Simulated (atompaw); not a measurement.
**protactinium (Pa) PAW (atompaw): all-electron and pseudo phase curves**

protactinium, PAW, made with atompaw 4.2.0.5 (PBE, scalar-relativistic). Core [Xe] 4f14 5d10, reference 5f2 6s2 6p6 6d2 7s1 7p0. Waves: 6s (bound); 7s (bound); 6p (bound); 7p (bound, empty); 6d (bound); 6d channel at 0.45 Ry; 5f (bound); 5f channel at 1.25 Ry. Local part: troulliermartins scheme with l = 4 at 0.5 Ry, radius 2.70 bohr. Core correction: smooth core density matched at 1.85 bohr. Augmentation charge: sinc compensation charge, radius 2.55 bohr; PAW radius 3.00 bohr; waves and projectors: bloechl.

The phase is arctan(r·u′/u) with u = r·R(r), unwrapped; energies in Ry, scanned from -5 to 5 Ry. A pole is an energy at which the radial function vanishes at the test radius. The pseudo phase is shifted by a multiple of π to meet the all-electron one at the reference energy, and phase errors are pseudo minus all-electron; the curves can meet again beyond the range given. Levels narrower than the energy grid can be missing from the lists of poles.

| channel | radius (bohr) | reference energy (Ry) | poles, all-electron | poles, pseudo | unbroken range about the reference energy with phases within 0.05 rad | phase error 1 Ry above the reference energy (rad) |
| --- | --- | --- | --- | --- | --- | --- |
| s | 3.01 | -0.28 | -3.22, 2.70 | -3.22, 1.75, 3.90 | below 1.2 | -0.034 |
| p | 3.01 | -0.08 | -1.31, 4.49 | -1.31, 3.57 | below 1.3 | -0.009 |
| d | 3.01 | -0.14 | 1.00 | 0.70, 1.02 | below 0.7 | -3.138 |
| f | 3.01 | -0.12 | 0.04, 4.08 | 0.04, 4.29 | the whole range | +0.000 |

Phases in the s channel:

```json
{"E (Ry)": "-5.00", "all-electron": "1.397", "pseudo": "1.397"}
{"E (Ry)": "-4.76", "all-electron": "1.390", "pseudo": "1.389"}
{"E (Ry)": "-4.52", "all-electron": "1.381", "pseudo": "1.380"}
{"E (Ry)": "-4.28", "all-electron": "1.369", "pseudo": "1.368"}
{"E (Ry)": "-4.04", "all-electron": "1.353", "pseudo": "1.351"}
{"E (Ry)": "-3.80", "all-electron": "1.324", "pseudo": "1.322"}
{"E (Ry)": "-3.56", "all-electron": "1.240", "pseudo": "1.238"}
{"E (Ry)": "-3.32", "all-electron": "-1.162", "pseudo": "-1.162"}
{"E (Ry)": "-3.08", "all-electron": "-1.679", "pseudo": "-1.679"}
{"E (Ry)": "-2.84", "all-electron": "-1.735", "pseudo": "-1.736"}
{"E (Ry)": "-2.60", "all-electron": "-1.764", "pseudo": "-1.765"}
{"E (Ry)": "-2.36", "all-electron": "-1.787", "pseudo": "-1.789"}
{"E (Ry)": "-2.12", "all-electron": "-1.810", "pseudo": "-1.811"}
{"E (Ry)": "-1.88", "all-electron": "-1.834", "pseudo": "-1.835"}
{"E (Ry)": "-1.64", "all-electron": "-1.862", "pseudo": "-1.864"}
{"E (Ry)": "-1.40", "all-electron": "-1.897", "pseudo": "-1.898"}
{"E (Ry)": "-1.16", "all-electron": "-1.942", "pseudo": "-1.943"}
{"E (Ry)": "-0.92", "all-electron": "-2.003", "pseudo": "-2.005"}
{"E (Ry)": "-0.68", "all-electron": "-2.094", "pseudo": "-2.095"}
{"E (Ry)": "-0.44", "all-electron": "-2.239", "pseudo": "-2.239"}
{"E (Ry)": "-0.20", "all-electron": "-2.494", "pseudo": "-2.495"}
{"E (Ry)": "0.04", "all-electron": "-2.959", "pseudo": "-2.965"}
{"E (Ry)": "0.28", "all-electron": "-3.574", "pseudo": "-3.596"}
{"E (Ry)": "0.52", "all-electron": "-4.022", "pseudo": "-4.053"}
{"E (Ry)": "0.76", "all-electron": "-4.268", "pseudo": "-4.303"}
{"E (Ry)": "1.00", "all-electron": "-4.408", "pseudo": "-4.449"}
{"E (Ry)": "1.24", "all-electron": "-4.497", "pseudo": "-4.547"}
{"E (Ry)": "1.48", "all-electron": "-4.558", "pseudo": "-4.625"}
{"E (Ry)": "1.72", "all-electron": "-4.603", "pseudo": "-4.702"}
{"E (Ry)": "1.96", "all-electron": "-4.638", "pseudo": "-4.818"}
{"E (Ry)": "2.20", "all-electron": "-4.666", "pseudo": "-5.292"}
{"E (Ry)": "2.44", "all-electron": "-4.690", "pseudo": "-7.397"}
{"E (Ry)": "2.68", "all-electron": "-4.711", "pseudo": "-7.658"}
{"E (Ry)": "2.92", "all-electron": "-4.730", "pseudo": "-7.737"}
{"E (Ry)": "3.16", "all-electron": "-4.748", "pseudo": "-7.780"}
{"E (Ry)": "3.40", "all-electron": "-4.766", "pseudo": "-7.810"}
{"E (Ry)": "3.64", "all-electron": "-4.783", "pseudo": "-7.833"}
{"E (Ry)": "3.88", "all-electron": "-4.801", "pseudo": "-7.852"}
{"E (Ry)": "4.12", "all-electron": "-4.821", "pseudo": "-7.869"}
{"E (Ry)": "4.36", "all-electron": "-4.842", "pseudo": "-7.886"}
{"E (Ry)": "4.60", "all-electron": "-4.867", "pseudo": "-7.901"}
{"E (Ry)": "4.84", "all-electron": "-4.897", "pseudo": "-7.917"}
```

Time and hardware: the atompaw run behind this needed 16 s on one thread (processor not recorded).
